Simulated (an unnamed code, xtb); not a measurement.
CH3ClF2Si2: where a starting geometry ends

The starting geometry of this gas-phase singlet has its atoms placed at random.

```xyz
9

C    -0.6412    0.8390    0.2039
Cl    0.5103    0.4042   -1.2452
F     1.5402    1.5887    0.8535
F    -0.9296   -1.1663   -0.0861
Si    0.7764   -2.1101    0.7316
Si    1.3332   -0.0527    1.1883
H    -0.5433   -1.7978    0.6740
H    -0.6914   -0.8054    1.2011
H     0.2007   -0.2882   -0.1140
```

**Question.** Guess where an optimisation with r2SCAN-D4/def2-SVP ends from this start.

**Answer.** It loosens into CH2ClFSi2 + FH, which stay close as a complex. Distances that change by over a tenth: F4–H7 (1.06 → 0.94 Å). Contacts that open: Cl2–H9 (1.36 → 2.38 Å), Si5–H7 (1.36 → 2.87 Å), Si6–H9 (1.74 → 2.53 Å). Contacts that close: C1–Si6 (2.38 → 1.79 Å), C1–H9 (1.44 → 1.10 Å), Si5–H8 (2.02 → 1.54 Å).

The energy falls by 15.22 eV over 55 steps:

```tsv
step	E − E(last) (eV)
1	15.221
7	3.721
13	2.534
19	1.136
25	0.145
31	0.081
37	0.053
43	0.034
49	0.005
55	0.000
```

Final geometry (Å):

```json
{"atom": "C", "x (Å)": "0.4552", "y (Å)": "0.1050", "z (Å)": "-0.4672"}
{"atom": "Cl", "x (Å)": "1.4803", "y (Å)": "0.7673", "z (Å)": "-1.7085"}
{"atom": "F", "x (Å)": "1.2322", "y (Å)": "1.9599", "z (Å)": "1.6177"}
{"atom": "F", "x (Å)": "-2.0637", "y (Å)": "-1.0410", "z (Å)": "0.7295"}
{"atom": "Si", "x (Å)": "1.5125", "y (Å)": "-1.4466", "z (Å)": "1.0457"}
{"atom": "Si", "x (Å)": "0.4627", "y (Å)": "0.5737", "z (Å)": "1.2654"}
{"atom": "H", "x (Å)": "-1.3474", "y (Å)": "-1.6048", "z (Å)": "0.9423"}
{"atom": "H", "x (Å)": "0.2073", "y (Å)": "-2.2344", "z (Å)": "0.8626"}
{"atom": "H", "x (Å)": "-0.3836", "y (Å)": "-0.4678", "z (Å)": "-0.8805"}
```

From the same start GFN2-xTB ends elsewhere, differing in C1–H8 (1.09 against 2.70 Å here), F4–Si5 (1.61 against 3.61 Å here), F4–H7 (2.28 against 0.94 Å here), Si5–H7 (1.48 against 2.87 Å here), Si5–H8 (3.48 against 1.54 Å here).

From so rough a start the end depends on the optimiser's path, so another program may land elsewhere. No frequencies were run, so the end isn't proven a minimum. Run with the unnamed code, 2.7 min on 2 threads of Intel(R) Xeon(R) Platinum 8488C (Sapphire Rapids), on a shared host.
